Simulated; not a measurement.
Results of a calculation; reference values are marked as such.
Task: All-electron atom: the curium ion Cm2.5+ in [Rn] 5f6 7s1.5 (fractional occupations, a model configuration). Code: a radial shooting solver on a logarithmic mesh with Libxc functionals. Model: scalar-relativistic Kohn-Sham, PBE, spin-unpolarised, spherical densities, finite nucleus; Fermi nuclear charge, rms radius 5.8153 fm. Some entries of the table are withheld. Estimate them.

orbital  occ.  eigenvalue (hartree)  <r> (bohr)  r(max) (bohr)
1s          2             -4730.721     0.01280       0.007511
2s          2             -900.2535     0.05371        0.04519
2p          6             -736.9465     0.05065        0.03909
3s          2             -231.2927      0.1387         0.1283
3p          6             -186.3983      0.1439         0.1321
3d         10             -149.8608      0.1312         0.1082
4s          2             -61.24475      0.2989         0.2849
4p          6             -46.59735      0.3237         0.3065
4d         10             -32.70083      0.3351         0.3092
4f         14                   (1)      0.3274         0.2663
5s          2             -14.72863      0.6132         0.5853
5p          6             -10.09644         (2)         0.6521
5d         10              -5.43973      0.8019         0.7304
6s          2              -2.97984       1.326          1.224
6p          6              -1.83239       1.619          1.459
5f          6              -1.19384       1.157         0.9072
7s        1.5              -0.79776       3.067          2.817

Result: 
(1) 4f eigenvalue (hartree): -18.29819
(2) 5p <r> (bohr): 0.6916

Time and hardware: the calculation behind this needed 0.14 s on one thread (processor not recorded).
